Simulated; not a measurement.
Values are calculated unless marked as measured or tabulated.
Np38+, configuration [Kr] 4d10 4f9. Code: a radial shooting solver on a logarithmic mesh with Libxc functionals. Model: non-relativistic Kohn-Sham, TPSS, spin-polarised, spherical densities, point nucleus; open shells are filled with parallel spins first (spin-orbit coupling, left out, can overturn this in heavy ions); meta-GGA in the generalised Kohn-Sham scheme; relativity is left out, which matters for an element this heavy.

Unscreened Slater integrals over Kohn-Sham orbitals (cm^-1). They are taken over the spin-up orbitals. Empty in this configuration: 5s.

F0(4f,4f): 636880
F2(4f,4f): 338510
F4(4f,4f): 221180
F6(4f,4f): 161920
F0(4f,4d): 604500
F2(4f,4d): 301380
F4(4f,4d): 195430
G1(4f,4d): 309620
G3(4f,4d): 213130
G5(4f,4d): 156430
F0(4f,4p): 594670
F2(4f,4p): 296670
G2(4f,4p): 227290
G4(4f,4p): 168140
F0(4f,5s): 385870
G3(4f,5s): 34473
F0(4d,4d): 586150
F2(4d,4d): 300600
F4(4d,4d): 204330
F0(4d,4p): 577310
F2(4d,4p): 297260
G1(4d,4p): 363370
G3(4d,4p): 234190
F0(4d,5s): 380790
G2(4d,5s): 38199
F0(4p,4p): 570620
F2(4p,4p): 299550
F0(4p,5s): 378770
G1(4p,5s): 37225
F0(5s,5s): 315530

Derived for the open shells (J is the average intra-shell exchange parameter used in DFT+U). 4f: F4/F2 = 0.653, F6/F2 = 0.478, J = (286 F2 + 195 F4 + 250 F6)/6435 = 28040 cm^-1.

Cost: the calculation behind this took 0.18 s of wall time on one thread (processor not recorded).
